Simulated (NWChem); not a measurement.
```json
[
 {"": "A", "SMILES": "[CH3][Ti]([F])=[S]", "formula": "CH3FSTi", "geometry optimised at": "PBE0/def2-SVP"},
 {"": "B", "SMILES": "F[Se]I", "formula": "SeIF", "geometry optimised at": "PBE-D3(BJ)/def2-SVP"},
 {"": "C", "SMILES": "[OH][MoH4][OH]", "formula": "MoH6O2", "geometry optimised at": "PBE0/def2-SVP"},
 {"": "D", "SMILES": "C(C)#C[SiH2]Cl", "formula": "C3H5ClSi", "geometry optimised at": "PBE-D3(BJ)/def2-SVP"}
]
```

Rank by dipole moment, lowest first, as NWChem gives it at MN15-L/def2-SVP; def2 core potentials past Kr. Flexible species stand in one conformer each, which need not be the lowest.

C (1.18 D), B (1.73 D), D (3.09 D), A (4.37 D)
